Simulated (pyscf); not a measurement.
H₂C⁻–CH(CH₃)–NH₂ → H₃C–CH(CH₃)–NH⁻, a hydrogen shift (singlet surface; H–N broken, C–H formed). Optimised with ωB97X-D3(BJ)/def2-SVPD in PySCF. Energies in kcal/mol from a separately optimised minimum of the reactant. The reaction energy is for one conformer of the product, and the path down from the saddle leads to a slightly lower one.

Small-basis levels: PySCF, no dispersion term, spherical d functions. AM1 to PM7: differences of heats of formation from MOPAC. GFN2-xTB: tblite. Cost: rough CPU time at the saddle relative to B3LYP/6-31G*, from one job on a shared machine.

| level | barrier | reaction energy | cost |
|---|---|---|---|
| B3LYP/3-21G | 17.2 | -9.5 | 0.7 |
| PBE/def2-SVP | 15.6 | -10.2 | 1 |
| B3LYP/def2-SVP | 20.5 | -9.6 | 1 |
| GFN2-xTB | 15.6 | -20.3 | – |
| AM1 | 31.7 | -13.7 | – |
| PM3 | 14.5 | -21.2 | – |
| PM7 | 26.3 | -17.9 | – |
| ωB97M-D3(BJ)/def2-TZVPD | 24.7 | -10.8 | – |

Against the last row the barrier runs from -10.3 (PM3) to +7.0 kcal/mol (AM1). ωB97M-D3(BJ)/def2-TZVPD has limits of its own. This is the saddle that the search found; another between the same sides may lie lower.
